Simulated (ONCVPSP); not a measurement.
Logarithmic derivatives: Th (Z = 90), ONCV

```
Element                 : thorium
Generator               : ONCVPSP 4.0.1
Type                    : optimised norm-conserving Vanderbilt (ONCV)
Functional              : PBE
Relativity              : scalar-relativistic
Frozen core             : [Xe] 4f14 5d10
Valence charge          : 12
Reference configuration : 5f1 6s2 6p6 6d1 7s2
Partial waves           : 6s+7s: rc 2.65 bohr, ncon 3, nbas 6, qcut 4.5 1/bohr, 3 projectors, debl 2.3 Ha; 6p: rc 2.85 bohr, ncon 3, nbas 6, qcut 4.5 1/bohr, 3 projectors, debl 1.9 Ha; 6d: rc 2.80 bohr, ncon 4, nbas 9, qcut 3.3 1/bohr, 2 projectors, debl 1.3 Ha; 5f: rc 2.25 bohr, ncon 4, nbas 9, qcut 6.2 1/bohr, local
Local potential         : the f channel
Core correction         : Teter function fitted to the true core (icmod 2), fcfact 0.75
```

The phase is arctan(r·R′/R) of the radial function R(r), unwrapped; energies in Ha, scanned from -3 to 5 Ha. A pole is an energy at which the radial function vanishes at the test radius. The pseudo phase is shifted by a multiple of π to meet the all-electron one at the reference energy, and phase errors are pseudo minus all-electron; the curves can meet again beyond the range given. Levels narrower than the energy grid can be missing from the lists of poles.

```tsv
channel	radius (bohr)	reference energy (Ha)	poles, all-electron	poles, pseudo	unbroken range about the reference energy with phases within 0.05 rad	phase error 1 Ha above the reference energy (rad)
s	2.69	-0.15	-1.48, 2.30	-1.48, 2.30	the whole range	-0.000
p	2.89	-0.79	-0.58, 2.67	-0.58, 2.67	below 4.4	-0.000
d	2.83	-0.09	0.68, 4.33	0.68, 2.21, 4.58	below 1.9	-0.000
f	2.29	-0.05	0.28, 4.14	0.33	-0.2 to 0.4	+0.178
```

Note: no bound ghost flagged; GHOST(+) flagged for s at 42.9 eV, d at 60.8 eV, p at 139.6 eV.

Phases in the f channel:

```csv
E (Ha),all-electron,pseudo
-2.98,1.357,1.367
-2.54,1.335,1.348
-2.10,1.305,1.322
-1.66,1.261,1.284
-1.22,1.186,1.220
-0.78,1.010,1.069
-0.34,0.116,0.234
0.10,-1.408,-1.398
0.54,-1.725,-1.657
0.98,-1.974,-1.784
1.42,-2.559,-1.915
1.86,-3.834,-2.134
2.30,-4.339,-2.675
2.74,-4.512,-3.696
3.18,-4.601,-4.228
3.62,-4.660,-4.434
4.06,-4.705,-4.538
4.50,-4.746,-4.602
4.94,-4.790,-4.649
```

The ONCVPSP run behind this took 4.5 s of wall time on one thread (processor not recorded).
